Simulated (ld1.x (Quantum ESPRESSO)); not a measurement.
LDA (PZ) RRKJ dataset for plutonium, scalar-relativistic all-electron reference.

Input for ld1.x (Quantum ESPRESSO) 7.5:

```
&input
   title='Pu', zed=94., rel=1, dft='PZ', iswitch=3,
   config='[Rn] 5f6 6d0 7s2 7p0',
   nld=4, rlderiv=2.75, eminld=-6.0, emaxld=5.0, deld=0.02
 /
 &inputp
   pseudotype=2, tm=.false., lloc=2,
   nlcc=.true., new_core_ps=.true., rcore=0.85,
   file_pseudopw='Pu.UPF', file_wfcaegen='ae.wfc', file_wfcncgen='nc.wfc', file_beta='beta', file_chi='chi'
 /
4
6S  1  0   2.00   0.00  1.65  1.65  0.0
6P  2  1   6.00   0.00  2.55  2.55  0.0
5F  4  3   6.00   0.00  1.50  1.50  0.0
6D  3  2   0.00   0.00  2.40  2.40  0.0
 &test
   configts(1)='5f6 6s2 6p6 6d0 7s2 7p0'
 /
```

Command:

```bash
ld1.x < Pu.in > Pu.out
```

Output (shortened: banner, matrices, multipoles, cross overlaps and the repeated all-electron block are left out):

```
[... start of the log left out ...]
     s(3D/3D) =  1.000000  <r> =   0.1347  <r2> =    0.0212  r(max) =   0.1115
     s(5S/5S) =  1.000000  <r> =   0.6385  <r2> =    0.4557  r(max) =   0.6106
     s(5P/5P) =  1.000000  <r> =   0.7207  <r2> =    0.5830  r(max) =   0.6748
     s(4D/4D) =  1.000000  <r> =   0.3464  <r2> =    0.1380  r(max) =   0.3188
     s(6S/6S) =  1.000000  <r> =   1.4145  <r2> =    2.2376  r(max) =   1.2927
     s(5D/5D) =  1.000000  <r> =   0.8434  <r2> =    0.8081  r(max) =   0.7647
     s(4F/4F) =  1.000000  <r> =   0.3405  <r2> =    0.1354  r(max) =   0.2744
     s(6P/6P) =  1.000000  <r> =   1.7790  <r2> =    3.5760  r(max) =   1.5593
     s(5F/5F) =  1.000000  <r> =   1.4429  <r2> =    2.7307  r(max) =   0.9942
     s(6D/6D) =  1.000000  <r> =   3.6167  <r2> =   16.1499  r(max) =   2.4762
     s(7S/7S) =  1.000000  <r> =   4.0758  <r2> =   18.8444  r(max) =   3.4271
     s(7P/7P) =  1.000000  <r> =   6.2244  <r2> =   44.5679  r(max) =   5.1126

     ------------------------ End of All-electron run ------------------------

     --------------------- Generating NC pseudopotential ---------------------

      Generating local pot.: lloc=2, matching radius rcloc =   2.4000

      Computing core charge for nlcc:

       r > 0.86 : true rho core
      Core charge pseudized with two Bessel functions
      Integrated core pseudo-charge :  31.98
     Message from routine compute phi:
     negative determinant

      ld=  -0.966775 f2ae  0.481938 faenor  0.732150
           0        1294        1293   100.15362105061992

 %%%%%%%%%%%%%%%%%%%%%%%%%%%%%%%%%%%%%%%%%%%%%%%%%%%%%%%%%%%%%%%%%%%%%%%%%%%%%%
     Error in routine compute_chi (1):
     n is too large
 %%%%%%%%%%%%%%%%%%%%%%%%%%%%%%%%%%%%%%%%%%%%%%%%%%%%%%%%%%%%%%%%%%%%%%%%%%%%%%

     stopping ...
```

The run stopped because the Bessel-function wave could not be built (negative determinant in compute_phi), and the routine for χ then failed on it.

The run took about 0.22 s on one core of a shared server CPU.
